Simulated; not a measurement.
The numbers below are computed, except where a source is named.
Nd+, configuration [Xe] 4f4 6s1. Code: a radial shooting solver on a logarithmic mesh with Libxc functionals. Model: scalar-relativistic Kohn-Sham, PBE, spin-polarised, spherical densities, finite nucleus; open shells are filled with parallel spins first (spin-orbit coupling, left out, can overturn this in heavy ions); Fermi nuclear charge, rms radius 4.9123 fm.

Local quantities along the radius. ELF = 1/(1 + alpha^2) is the electron localisation function; alpha = (tau - tau_W)/tau_unif compares the Pauli kinetic energy density with that of the uniform gas (summed over spins); r v_xc is r times the local exchange-correlation potential of spin up (hartree bohr); -r V(r) is the screened charge that the Kohn-Sham potential of spin up presents (atomic units). tau is taken from the large components.

| r (bohr) | ELF | alpha | r v_xc | -r V(r) |
|---|---|---|---|---|
| 0.001539 | 0.999 | 0.02484 | -0.1343 | 59.54 |
| 0.002103 | 0.999 | 0.02670 | -0.1593 | 59.35 |
| 0.00285 | 0.999 | 0.02998 | -0.1917 | 59.09 |
| 0.003862 | 0.999 | 0.03560 | -0.2327 | 58.75 |
| 0.005234 | 0.998 | 0.04538 | -0.2822 | 58.30 |
| 0.007094 | 0.996 | 0.06334 | -0.3389 | 57.69 |
| 0.009691 | 0.990 | 0.1006 | -0.4007 | 56.87 |
| 0.01313 | 0.968 | 0.1821 | -0.4575 | 55.83 |
| 0.0178 | 0.873 | 0.3821 | -0.5019 | 54.49 |
| 0.02412 | 0.581 | 0.8490 | -0.5294 | 52.79 |
| 0.03269 | 0.333 | 1.414 | -0.5509 | 50.66 |
| 0.04431 | 0.426 | 1.160 | -0.6434 | 48.10 |
| 0.06053 | 0.694 | 0.6647 | -0.8057 | 44.96 |
| 0.08204 | 0.720 | 0.6229 | -0.8967 | 41.31 |
| 0.1112 | 0.433 | 1.143 | -0.8905 | 37.14 |
| 0.1507 | 0.387 | 1.257 | -0.9602 | 32.57 |
| 0.2042 | 0.706 | 0.6459 | -1.185 | 27.83 |
| 0.279 | 0.662 | 0.7143 | -1.175 | 22.90 |
| 0.3781 | 0.210 | 1.938 | -0.9713 | 18.18 |
| 0.5124 | 0.603 | 0.8117 | -1.254 | 13.95 |
| 0.6945 | 0.712 | 0.6352 | -1.357 | 10.07 |
| 0.9412 | 0.369 | 1.309 | -1.170 | 6.983 |
| 1.286 | 0.419 | 1.178 | -1.124 | 4.798 |
| 1.743 | 0.668 | 0.7052 | -1.099 | 3.367 |
| 2.362 | 0.392 | 1.245 | -0.8834 | 2.422 |
| 3.201 | 0.164 | 2.258 | -0.7022 | 1.917 |
| 4.338 | 0.599 | 0.8184 | -0.6375 | 1.702 |
| 5.926 | 0.890 | 0.3514 | -0.4750 | 1.485 |
| 8.032 | 0.798 | 0.5033 | -0.3684 | 1.369 |
| 10.89 | 0.128 | 2.606 | -0.1365 | 1.137 |

On this mesh the ELF has minima near r = 0.033, 0.13, 0.38, 1.1, 3.2 bohr, which separate the shells, and maxima near 0.070 (0.75), 0.24 (0.75), 0.60 (0.74), 1.7 (0.67), 5.9 (0.89).

Self-consistent cycle (total energy in hartree, residual of the potential): 1: -9622.378572, 4e+00; 2: -9623.156191, 2e+00; 3: -9623.343591, 5e-01; 4: -9623.347718, 1e-01; 5: -9623.350650, 4e-02; 6: -9623.352165, 2e-02; 7: -9623.352234, 3e-03; 8: -9623.352230, 2e-03; 9: -9623.352229, 8e-05; 10: -9623.352229, 6e-05; 11: -9623.352229, 2e-05; 12: -9623.352229, 1e-06; 13: -9623.352229, 7e-08; 14: -9623.352229, 1e-09.

Cost: the run behind this took 0.33 s of wall time on one thread (processor not recorded).
